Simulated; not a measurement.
Program: an electronic-structure code.

Input:

```yaml
crystal:
  periodic: [false, false, false]
  atoms:
    - { symbol: Ti, position_ang: [-0.063243, -0.117403, -0.126863] }
    - { symbol: F, position_ang: [-0.057465, -0.059022, 1.628818] }
    - { symbol: O, position_ang: [1.601228, -0.121158, -0.759307] }
    - { symbol: H, position_ang: [2.349476, -0.695029, -0.513177] }
    - { symbol: O, position_ang: [-0.885512, 1.311913, -0.798747] }
    - { symbol: H, position_ang: [-1.763793, 1.672901, -0.579344] }
    - { symbol: Cl, position_ang: [-1.125891, -1.975502, -0.70708] }
basis:
  gaussian: { orbitals: def2-SVP }
hamiltonian:
  xc: pbe
  dispersion: d4
md:
  timestep: 0.5
  n_steps: 25
  ensemble: nve
  temperature: 1500.0
  initial_velocities: maxwell_boltzmann
  seed: 676335
  friction: 0.01
```

Launched with:

```bash
$ dft run input.yaml --threads 2 --pin off --max-ram 3072MiB --backend cpu --events-out ev --progress --plain --runs-dir out
```

Task: What happens when this is run?

Result: The program refused the input.

```
Error: invalid value for `md.friction`: only applies to ensemble: nvt_langevin or npt_langevin — drop it or switch ensemble
```

Timing: the PBE-D4/def2-SVP dynamics run behind this (7 atoms in its input) lasted 0.03 s of wall time on 2 threads of Arm Neoverse V2. The host was shared with other jobs. The program was a development build.
